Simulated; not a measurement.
A geometry relaxed with PBE0-D3(BJ)/def2-TZVP, charge 0, multiplicity 1:

```xyz
3

C     -0.1057     0.4983     0.0000
F      0.9978    -0.1899     0.0000
H     -0.8921    -0.3084     0.0000
```

Write the SMILES and the bond lengths and angles.

`[CH]F`
Bonded distances (Å): C1–F2 1.300, C1–H3 1.127. Bond angles (°): F2–C1–H3 102.3.
